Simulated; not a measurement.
Input (wB97X/def2-TZVPD):

Input:
```yaml
crystal:
  periodic: [false, false, false]
  atoms:
    - {symbol: O, position_ang: [-0.72576827, -1.24571506, -0.07855872]}
    - {symbol: S, position_ang: [-0.02068496, 0.02563040, 0.22553294]}
    - {symbol: O, position_ang: [-0.67627828, 1.22533825, -0.35483931]}
    - {symbol: O, position_ang: [1.44341647, -0.03088397, -0.01766786]}
basis:
  gaussian:
    orbitals: def2-TZVPD
hamiltonian:
  xc: {name: wB97X}
```

Output:

```
WARN dft: RAYON_NUM_THREADS=1 ignored (pool sized by the plan → 1); use --threads N
Functional definition: wB97X
integrals: 0.10 GiB planned
848 factors; their error is unknown
integrals: 0.14 GiB planned
215 factors; integrals over basis functions are off by at most 2.7e-5 eV
mean field: 0.83 GiB planned
mean field evaluation 1: about -16965.0870 eV, gradient 7.6e1 eV
mean field evaluation 2: about -16955.8698 eV, gradient 1.1e2 eV
mean field evaluation 4: about -16975.0198 eV, gradient 1.2e0 eV
mean field evaluation 8: about -16975.0538 eV, gradient 1.5e-1 eV
mean field evaluation 16: about -16975.0539 eV, gradient 5.7e-5 eV
mean field -16975.05385908 eV, -623.8217232166 hartree, gradient 5.7e-5 eV, S^2 0.000000; 0 other end points of the search recorded, 0 dependent functions left out
reference -16975.05381355 eV, -623.8217215433 hartree; 20, 20 occupied and 146, 146 virtual orbitals, 848 factors
Total energy: -16975.05381355 eV, -623.8217215433 hartree
```
